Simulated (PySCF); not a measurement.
C₉H₁₁N.
Geometry (PBE0-D3(BJ)/def2-SVP, Å), atoms numbered from 1 in this order:
```
atom  x, y, z in Å
C1    -3.5571    0.7445    0.5244
C2    -2.1717    0.2152    0.3013
C3    -2.0503   -1.2740    0.1231
N4    -1.2061    1.0445    0.2630
C5     0.1217    0.6510    0.1030
C6     0.8041    0.9786   -1.0783
C7     2.1430    0.6342   -1.2358
C8     2.8322   -0.0199   -0.2137
C9     2.1651   -0.3287    0.9707
C10    0.8212   -0.0002    1.1307
H11   -3.5220    1.8258    0.7043
H12   -4.1914    0.5420   -0.3544
H13   -4.0331    0.2417    1.3819
H14   -2.7888   -1.6260   -0.6140
H15   -1.0447   -1.5739   -0.1981
H16   -2.2825   -1.7886    1.0700
H17    0.2630    1.5050   -1.8673
H18    2.6566    0.8862   -2.1671
H19    3.8854   -0.2806   -0.3378
H20    2.6951   -0.8342    1.7820
H21    0.2990   -0.2344    2.0614
```

The calculation used PBE0-D3(BJ)/def2-SVP geometry optimisation, gas phase in PySCF 2.14.0.

Take the most abundant isotopes and a rigid rotor. The values belong to one conformer with, in the numbering `[CH3:1][C:2]([CH3:3])=[N:4][c:5]1[cH:6][cH:7][cH:8][cH:9][cH:10]1`, C2–N4–C5–C6 112°.

**Question.** Give the principal moments of inertia and the rotational constants in cm⁻¹.

**Answer.** Ia = 149.94, Ib = 647.30, Ic = 700.98 u·Å²; 505379 MHz·u·Å²/I gives 3371, 780.8 and 721.0 MHz, that is A = 0.11243, B = 0.02604, C = 0.02405 cm⁻¹.

**Question.** What kind of rotor is it?

**Answer.** A near-prolate asymmetric top. Ray's parameter κ = (2B − A − C)/(A − C) = -0.955; −1 is the prolate and +1 the oblate limit.

**Question.** What does the inertial defect say?

**Answer.** Not planar: Δ = Ic − Ia − Ib = -96.26 u·Å². For a rigid frame Δ = −2 Σ m c², so Σ m c² = 48.13 u·Å² lies off the ab plane: 12.42 from hydrogen and 35.71 from heavier atoms. The atom farthest from that plane is 2.06 Å away.

**Question.** Which lines would a microwave search look for?

**Answer.** The dipole components are |μa| = 1.36 D, |μb| = 1.08 D, |μc| = 1.45 D. Intensities carry the squares of the components, which stand as 0.88 : 0.56 : 1.00 (a : b : c). Some lines, for components of 0.1 D or more:

| type | branch | J(Ka,Kc) | MHz | lower level (cm⁻¹) |
| --- | --- | --- | --- | --- |
| a | Q | 3(1,2) ← 3(1,3) | 359 | 0.382 |
| c | Q | 1(1,1) ← 1(0,1) | 2590 | 0.050 |
| b | Q | 2(1,1) ← 2(0,2) | 2710 | 0.150 |
| c | R | 1(1,0) ← 0(0,0) | 4151 | 0.000 |
| a | R | 3(0,3) ← 2(0,2) | 4501 | 0.150 |
| b | R | 3(1,3) ← 2(0,2) | 6946 | 0.150 |
| c | Q | 2(2,1) ← 2(1,1) | 7769 | 0.241 |
| b | R | 2(2,1) ← 1(1,0) | 10833 | 0.138 |
| c | R | 3(2,2) ← 2(1,2) | 12454 | 0.235 |
| b | R | 3(2,1) ← 2(1,2) | 12459 | 0.235 |
| b | Q | 3(3,0) ← 3(2,1) | 13094 | 0.650 |
| c | R | 3(3,0) ← 2(2,0) | 17603 | 0.500 |
| c | R | 3(3,1) ← 2(2,1) | 17604 | 0.500 |

No frequency check. These are rigid-rotor constants of the computed structure; measured ground-state constants (B0) also hold zero-point vibration. A rigid rotor knows nothing of internal rotation, which can split or shift real lines. Quadrupole hyperfine structure (14N) is left out.

Cost: about 4 min of CPU time on one thread; the machine was shared, so the figure is rough. These figures are those of the optimisation.
